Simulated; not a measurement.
Isoelectronic series with 68 electrons, all held in the configuration [Xe] 4f12 6s2, which need not be the ground one along the series. Calculated with a radial shooting solver on a logarithmic mesh with Libxc functionals: scalar-relativistic Kohn-Sham, BLYP, spin-polarised, spherical densities, point nucleus; open shells are filled with parallel spins first (spin-orbit coupling, left out, can overturn this in heavy ions). Total energies (hartree) and mean radii <r> (bohr):

ion    E (hartree)  4f down   4f up
Er     -13087.2614   0.8488  0.8238
Tm+    -13568.0008   0.7606  0.7499
Yb2+   -14059.3404   0.7045  0.6977
Lu3+   -14561.3149   0.6613  0.6563
Hf4+   -15073.9802   0.6257  0.6219
Ta5+   -15597.4044   0.5954  0.5923
W6+    -16131.6647   0.5691  0.5665
Re7+   -16676.8457   0.5458  0.5436
Os8+   -17233.0384   0.5249  0.5230
Ir9+   -17800.3400   0.5060  0.5043
Pt10+  -18378.8532   0.4888  0.4873
Au11+  -18968.6868   0.4729  0.4716
Hg12+  -19569.9548   0.4583  0.4571
Tl13+  -20182.7773   0.4448  0.4437
Pb14+  -20807.2801   0.4322  0.4312
Bi15+  -21443.5950   0.4204  0.4194
Po16+  -22091.8602   0.4093  0.4085
At17+  -22752.2203   0.3989  0.3981
Rn18+  -23424.8270   0.3891  0.3883
Fr19+  -24109.8389   0.3798  0.3791
Ra20+  -24807.4225   0.3710  0.3703
Ac21+  -25517.7523   0.3626  0.3620
Th22+  -26241.0114   0.3547  0.3541

Timing: 23 timed runs behind this took 0.28 to 3.5 s of wall time each (median 0.3 s), on one thread of Arm Neoverse V2. The hosts were shared, so the times are rough.
